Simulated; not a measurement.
Co (SMILES [Co]), quartet.

The input:
Input:
```yaml
crystal:
  periodic: [false, false, false]
  atoms:
    - {symbol: Co, position_ang: [0.00000000, 0.00000000, 0.00000000]}
basis:
  gaussian:
    orbitals: aug-cc-pVDZ
hamiltonian:
  xc: pbe
magnetization: {spin_polarized: true, initial_magnetization: 3}
```

What does this run give for the number of basis functions, total energy, <S^2>?


- number of basis functions: 59
- total energy: -1382.5051 Eh
- <S^2>: 3.752
